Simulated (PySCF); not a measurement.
## How the electrostatic solvation energy scales with the dielectric constant

System: H5B3N3, charge +1, singlet, at a GFN2-xTB geometry (a state made from the parent by changing its charge). Level: PySCF with PBE0/6-31G. Sums are taken with unrounded values, so a last digit can differ.

IEF-PCM at a fixed geometry gives E(solvent) - E(gas) = -57.06 kcal/mol in dimethylsulfoxide (ε = 46.826). Other solvents: acetonitrile (ε = 35.688), tetrahydrofuran (ε = 7.4257), chloroform (ε = 4.7113).

### Question
Estimate the other solvents by scaling with f(ε) = 1 - 1/ε (Born, for a charge).

### Answer
f = 0.9786 for dimethylsulfoxide; each estimate is -57.06 × f(ε)/0.9786.
| solvent | f(ε) | estimate (kcal/mol) | IEF-PCM run (kcal/mol) |
|---|---|---|---|
| acetonitrile | 0.9720 | -56.67 | -56.65 |
| tetrahydrofuran | 0.8653 | -50.45 | -50.22 |
| chloroform | 0.7877 | -45.93 | -45.59 |
A sphere with this energy has the Born radius q²f/(2|ΔE|) = 2.85 Å. Cavity and dispersion terms are in neither column.
